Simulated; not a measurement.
The numbers below are computed, except where a source is named.
Species: Ru I. Configuration: [Kr] 4d6 5s1 5p1 (not the ground configuration).

Code: a radial shooting solver on a logarithmic mesh with Libxc functionals. Model: non-relativistic Kohn-Sham, r2SCAN, spin-unpolarised, spherical densities, point nucleus; meta-GGA in the generalised Kohn-Sham scheme; relativity is left out, which matters for an element this heavy.

Energy parts (hartree):
| part | energy |
|---|---|
| total | -4443.35438 |
| kinetic | 4441.36199 |
| electron-nucleus | -10570.75016 |
| Hartree | 1816.96530 |
| exchange-correlation | -130.93151 |

Orbitals (lengths in bohr, moments of r in powers of bohr; <r^-3> diverges for s and p1/2; r(max) is where P^2 peaks):
| orbital | occ. | eigenvalue (hartree) | <r^-3> | r(max) | <r^4> | <1/r> |
|---|---|---|---|---|---|---|
| 1s | 2 | -785.7371 | - | 0.02291 | 6.537e-06 | 43.48 |
| 2s | 2 | -111.5470 | - | 0.1276 | 0.001221 | 9.853 |
| 2p | 6 | -103.1115 | 2681 | 0.1004 | 0.0008158 | 9.834 |
| 3s | 2 | -19.92663 | - | 0.3723 | 0.05891 | 3.462 |
| 3p | 6 | -16.59410 | 455.3 | 0.3596 | 0.06022 | 3.366 |
| 3d | 10 | -10.49569 | 68.66 | 0.3021 | 0.05893 | 3.192 |
| 4s | 2 | -2.90072 | - | 0.9402 | 2.324 | 1.295 |
| 4p | 6 | -1.90181 | 68.79 | 0.9924 | 3.442 | 1.182 |
| 4d | 6 | -0.36219 | 5.924 | 1.184 | 18.64 | 0.8641 |
| 5s | 1 | -0.21400 | - | 2.732 | 258.1 | 0.3868 |
| 5p | 1 | -0.07541 | 3.239 | 3.528 | 947.8 | 0.2846 |

The highest occupied level is 5p at -2.052 eV. Virial ratio -V/T = 2.00045.

The run behind this needed 0.11 s (wall time) on one thread (processor not recorded).
